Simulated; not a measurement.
Species: As2+. Configuration: [Ar] 3d10 4s1 4p1 5p1 (not the ground configuration).

All-electron calculation, Dirac Kohn-Sham, PBE, spin-unpolarised, spherical densities, finite nucleus; open shells fill j = l - 1/2 first; Fermi nuclear charge, rms radius 4.0968 fm. Program: a radial shooting solver on a logarithmic mesh with Libxc functionals.

Energy parts (eV):
| part | energy |
|---|---|
| total | -61468.964 |
| kinetic | 62857.131 |
| electron-nucleus | -147507.709 |
| Hartree | 25436.746 |
| exchange-correlation | -2255.132 |

Orbitals (lengths in bohr, moments of r in powers of bohr; r(90%) holds 90 % of the orbital's charge):
| orbital | occ. | eigenvalue (eV) | r(90%) |
|---|---|---|---|
| 1s1/2 | 2 | -11745.57 | 0.0813 |
| 2s1/2 | 2 | -1515.526 | 0.314 |
| 2p1/2 | 2 | -1357.185 | 0.286 |
| 2p3/2 | 4 | -1320.615 | 0.291 |
| 3s1/2 | 2 | -219.5221 | 0.893 |
| 3p1/2 | 2 | -166.2973 | 0.935 |
| 3p3/2 | 4 | -161.2689 | 0.951 |
| 3d3/2 | 4 | -70.1857 | 1.12 |
| 3d5/2 | 6 | -69.4507 | 1.12 |
| 4s1/2 | 1 | -38.9893 | 2.56 |
| 4p1/2 | 1 | -27.7826 | 2.99 |
| 4p3/2 | 0 | -27.3137 | 3.03 |
| 5p1/2 | 1 | -10.4960 | 6.75 |
| 5p3/2 | 0 | -10.3944 | 6.81 |

The highest occupied level is 5p1/2 at -10.496 eV. The configuration is held as typed, so some empty levels lie below it. The density falls to 0.001 e/bohr^3 at r = 4.87 bohr. Summed over all electrons, <r^2> = 43.05 bohr^2, which gives a Langevin (diamagnetic) susceptibility term of -34.1 x 10^-6 cm^3/mol.

Time and hardware: the run behind this needed 0.15 s on one thread (processor not recorded).
